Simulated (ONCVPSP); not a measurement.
# calcium: ONCV pseudisation with PBE, scalar-relativistic reference atom.

The input file (ONCVPSP 4.0.1):

```
# ATOM AND REFERENCE CONFIGURATION
# atsym  z   nc   nv     iexc    psfile
  Ca 20.00    5    1        4      upf
#
#   n    l    f
    1    0    2.00
    2    0    2.00
    2    1    6.00
    3    0    2.00
    3    1    6.00
    4    0    1.00
#
# PSEUDOPOTENTIAL AND OPTIMIZATION
# lmax
    2
#
#   l,   rc,      ep,       ncon, nbas, qcut
    0    2.25    0.00    3    6    2.80
    1    2.40    0.12    4    7    3.50
    2    2.25    0.38    5   10    4.10
#
# LOCAL POTENTIAL
# lloc, lpopt,  rc(5),   dvloc0
    0    5    2.25    0.00
#
# VANDERBILT-KLEINMAN-BYLANDER PROJECTORs
# l, nproj, debl
    0    0    0.70
    1    2    3.00
    2    2    0.50
#
# MODEL CORE CHARGE
# icmod, fcfact, rcfact
    0    0.00    0.00
#
# LOG DERIVATIVE ANALYSIS
# epsh1, epsh2, depsh
   -2.00    5.00    0.02
#
# OUTPUT GRID
# rlmax, drl
    6.00    0.01
#
# TEST CONFIGURATIONS
# ncnf
    4
# nvcnf
#   n    l    f
    1
    4    0    2.00
#
    1
    4    0    1.50
#
    2
    4    0    1.00
    4    1    1.00
#
    2
    4    0    0.00
    4    1    2.00
#
```

Command:

```bash
oncvpsp.x < Ca.dat > Ca.out
```

Resulting log (shortened: citation, most of the input echo, consistency checks and plot data are left out):

```
ONCVPSP  (Optimized Norm-Conservinng Vanderbilt PSeudopotential)
scalar-relativistic version 4.0.1

#   n    l    f        energy (Ha)
    1    0    2.00    -1.4539686E+02
    2    0    2.00    -1.5485315E+01
    2    1    6.00    -1.2558989E+01
    3    0    2.00    -1.9842118E+00
    3    1    6.00    -1.2818804E+00
    4    0    1.00    -3.2947790E-01

Reference configufation results
  iterations    26
  all-electron total energy (Ha)   -6.80093280D+02

Begin loop to  construct optimized pseudo wave functions
and semi-local pseudopoentials for all angular momenta

Calculating optimized projector #   1

 for l=   0

    Fraction of norm inside rc  0.113244
    Optimizing pswf for qcut=   2.79 a_B^-1,  ecut=   3.90 Ha
    Residual kinetic energy error=  4.09D-03 Ha

    Energy error per electron        Cutoff
         Ha          eV             Ha
         0.01000     0.27211        1.38
         0.00100     0.02721       14.05
         0.00010     0.00272       21.88
         0.00001     0.00027       34.79

   Wellstate for l =  1  n =  5
     eigenvalue =   0.1200
     asymptotic potential =   0.6200
     half-point radius =  8.6799

   Wellstate for l =  1  n =  7
     eigenvalue =   3.1200
     asymptotic potential =   3.6200
     half-point radius =  4.6634

Calculating optimized projector #   1

 for l=   1

    Fraction of norm inside rc  0.083494
    Optimizing pswf for qcut=   3.50 a_B^-1,  ecut=   6.13 Ha
    Residual kinetic energy error=  3.40D-03 Ha

    Energy error per electron        Cutoff
         Ha          eV             Ha
         0.01000     0.27211        3.51
         0.00100     0.02721       18.21
         0.00010     0.00272       25.34
         0.00001     0.00027       35.52

Calculating optimized projector #   2

 for l=   1

    Fraction of norm inside rc  0.105174
    Optimizing pswf for qcut=   3.50 a_B^-1,  ecut=   6.13 Ha
    Residual kinetic energy error=  1.71D-01 Ha

    Energy error per electron        Cutoff
         Ha          eV             Ha
         0.01000     0.27211       10.55
         0.00100     0.02721       31.06
         0.00010     0.00272       36.78
         0.00001     0.00027       49.02

WARNING wellstate: localized bound state found for n= 3 l= 2
WARNING this state with energy -0.30640623
WARNING will be used for the first projector

   Wellstate for l =  2  n =  4
     eigenvalue =   0.1936
     asymptotic potential =   0.6936
     half-point radius =  4.9429

Calculating optimized projector #   1

 for l=   2

    Fraction of norm inside rc  0.679826
    Optimizing pswf for qcut=   4.09 a_B^-1,  ecut=   8.38 Ha
    Residual kinetic energy error=  4.54D-02 Ha

    Energy error per electron        Cutoff
         Ha          eV             Ha
         0.01000     0.27211       24.72
         0.00100     0.02721       69.19
         0.00010     0.00272       77.91
         0.00001     0.00027       88.47

Calculating optimized projector #   2

 for l=   2

    Fraction of norm inside rc  0.182218
    Optimizing pswf for qcut=   4.09 a_B^-1,  ecut=   8.38 Ha
    Residual kinetic energy error=  4.15D-02 Ha

    Energy error per electron        Cutoff
         Ha          eV             Ha
         0.01000     0.27211       10.47
         0.00100     0.02721       22.85
         0.00010     0.00272       78.79
         0.00001     0.00027       94.53

Construct Vanderbilt / Kleinmman-Bylander projectors

B matrix Hermiticity error, ll=   1
   1   2   -6.1954E-05

  Orthonormal projector coefficients  1.0508E+02 -4.2683E+00

B matrix Hermiticity error, ll=   2
   1   2    2.3970E-05

  Orthonormal projector coefficients -5.0768E+00 -3.2280E+00

Pseudoatom total energy   -0.420423

Diagnostic tests using Vanderbilt-Kleinman-Bylander pseudopotentials
  1 or more projectors used as specified by nproj input data

   l    rcore       rmatch      e in        delta e   norm test  slope test

   0   2.2505530   2.3188846  -0.3294779  -0.0000108   0.9999467   1.0000800

   1   2.4036268   2.4766061   0.1200000   0.0000041   1.0000228   1.0000228
run_diag: lschvkbbe ERROR   2   3   1  60  3.12000000E+00  2.75800000E+00
   1   2.4036268   2.4766061   3.1200000  -0.3620000   1.5578282   0.9991044

   2   2.2505530   2.3188846  -0.3064062   0.0000152   1.0000659   1.0001579
   2   2.2505530   2.3188846   0.1935938   0.0000029   1.0000545   1.0000545

 Testing for bound ghosts
   n   l    E NL Schr. Eq   E Basis Diag.   E Cutoff

   2   1       -0.219940       -0.195504     37.95

   3   2       -0.306391       -0.304680    109.38

 Testing for highly-localized positive-energy ghosts
       l    <radius>/rc     E Basis Diag.   E Cutoff

       1        0.594292      116.625370     37.95  WARNING - GHOST(+)

Test configuration 0

   n   l     f        eae           eps        diff
   1   0  2.0000 -145.39686498
   2   0  2.0000  -15.48531520
   2   1  6.0000  -12.55898915
   3   0  2.0000   -1.98421177
   3   1  6.0000   -1.28188040
   4   0  1.0000   -0.32947790   -0.32948873   -1.08D-05

    Total energies and differences
      AE_ref= -6.80093280D+02  AE_tst= -6.80093280D+02  dif=  0.00D+00
      PS_ref= -4.20423045D-01  PS_tst= -4.20423045D-01  dif=  1.11D-15
      PSP excitation error= -1.11D-15

Test configuration 1

   n   l     f        eae           eps        diff
   1   0  2.0000 -145.13811875
   2   0  2.0000  -15.22784431
   2   1  6.0000  -12.30141192
   3   0  2.0000   -1.73059058
   3   1  6.0000   -1.02927816
   4   0  2.0000   -0.13841232   -0.13880277   -3.90D-04

    Total energies and differences
      AE_ref= -6.80093280D+02  AE_tst= -6.80325146D+02  dif= -2.32D-01
      PS_ref= -4.20423045D-01  PS_tst= -6.52882299D-01  dif= -2.32D-01
      PSP excitation error=  5.94D-04

Test configuration 2

   n   l     f        eae           eps        diff
   1   0  2.0000 -145.26014070
   2   0  2.0000  -15.34936908
   2   1  6.0000  -12.42297836
   3   0  2.0000   -1.85062663
   3   1  6.0000   -1.14892667
   4   0  1.5000   -0.23084974   -0.23159995   -7.50D-04

    Total energies and differences
      AE_ref= -6.80093280D+02  AE_tst= -6.80233136D+02  dif= -1.40D-01
      PS_ref= -4.20423045D-01  PS_tst= -5.60572172D-01  dif= -1.40D-01
      PSP excitation error=  2.93D-04

Test configuration 3

   n   l     f        eae           eps        diff
   1   0  2.0000 -145.18940971
   2   0  2.0000  -15.27906604
   2   1  6.0000  -12.35257124
   3   0  2.0000   -1.78066564
   3   1  6.0000   -1.07865884
   4   0  1.0000   -0.16241184   -0.16175636    6.55D-04
   4   1  1.0000   -0.07134874   -0.07222632   -8.78D-04

    Total energies and differences
      AE_ref= -6.80093280D+02  AE_tst= -6.80236148D+02  dif= -1.43D-01
      PS_ref= -4.20423045D-01  PS_tst= -5.64812540D-01  dif= -1.44D-01
      PSP excitation error=  1.52D-03

Test configuration 4

psatom: WARNING lschvkbb convergence error n,l,iter=   2   1   2
ea(ii),et,emin,emax -3.918736E-01 -3.526863E-01 -3.526863E-01 -3.526863E-01
run_config: WARNING for fully non-local PS atom, stg. 2
 WARNING no output for configuration 5
```

The run took about 2.7 s on one core of a shared server CPU.
